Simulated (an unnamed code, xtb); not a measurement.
PBE against PBE0 for C3H10Si (SMILES CC[SiH2]C), multiplicity 1. Each level is taken at its own relaxed geometries (xtb for GFN2-xTB; the unnamed code for the rest; where no basis is named, def2-TZVP; DFT functionals carry a dispersion term only where D3 is named).

The structure compared is the lowest at PBE0 among those that both levels reach and that pass the checks made (modes over 15 cm⁻¹, clear bonding, no singlet with degenerate open orbitals and, where defined, T1 under 0.022 for singlets or 0.03 for open shells and <S²> within 0.1 of the pure value). Its geometry at PBE0:

```xyz
14

C      0.2745    -0.8680    -1.9706
C     -0.5076    -0.3050    -0.7871
Si     0.5744     0.2401     0.6489
C     -0.4360     0.9229     2.0708
H      0.9715    -0.1294    -2.3753
H     -0.3880    -1.1739    -2.7846
H      0.8622    -1.7429    -1.6800
H     -1.1108     0.5534    -1.1045
H     -1.2197    -1.0500    -0.4137
H      1.3833    -0.9223     1.1208
H      1.5345     1.2786     0.1715
H      0.2109     1.2329     2.8947
H     -1.1309     0.1714     2.4538
H     -1.0183     1.7922     1.7555
```
Charge 0, spin multiplicity 1.

```json
[
 {"quantity": "Cs saddle (mode on H atoms) above the Cs minimum (kcal/mol)", "GFN2-xTB": "2.7", "PBE": "2.3", "PBE0": "2.4", "PBE − PBE0": "-0.1"},
 {"quantity": "CC[SiH2]C (C1) above CC[SiH2]C (Cs) [another conformation, C–C–Si–C torsions 61° against 180°] (kcal/mol)", "GFN2-xTB": "0.2", "PBE": "0.1", "PBE0": "0.1", "PBE − PBE0": "0.0"},
 {"quantity": "mean C–C bond (Å)", "GFN2-xTB": "1.524", "PBE": "1.535", "PBE0": "1.526", "PBE − PBE0": "+0.009"},
 {"quantity": "mean C–H bond (Å)", "GFN2-xTB": "1.088", "PBE": "1.101", "PBE0": "1.094", "PBE − PBE0": "+0.007"},
 {"quantity": "mean C–Si bond (Å)", "GFN2-xTB": "1.901", "PBE": "1.888", "PBE0": "1.876", "PBE − PBE0": "+0.012"},
 {"quantity": "mean Si–H bond (Å)", "GFN2-xTB": "1.470", "PBE": "1.502", "PBE0": "1.493", "PBE − PBE0": "+0.009"},
 {"quantity": "highest mode (cm⁻¹)", "GFN2-xTB": "3049", "PBE": "3055", "PBE0": "3136", "PBE − PBE0": "-81"},
 {"quantity": "harmonic zero-point energy (kcal/mol)", "GFN2-xTB": "73.82", "PBE": "72.45", "PBE0": "74.58", "PBE − PBE0": "-2.13"}
]
```

Energy differences are electronic, without zero-point terms. The ab initio and DFT runs are restricted. Only some starts were tried; other isomers or loose complexes may lie lower. Modes are matched by rank, not by symmetry. 

PBE0 is itself an approximate functional, so these are differences between two approximations. Differences are taken before rounding.
Bonds are judged by distance (1.2 times the sum of covalent radii, 1.32 for bridging hydrogen, 1.5 where pieces are held stiffly; atoms across a flat four-ring of two O, N, S or halogen bridges, and doubly bridged s-block atoms, are not joined).
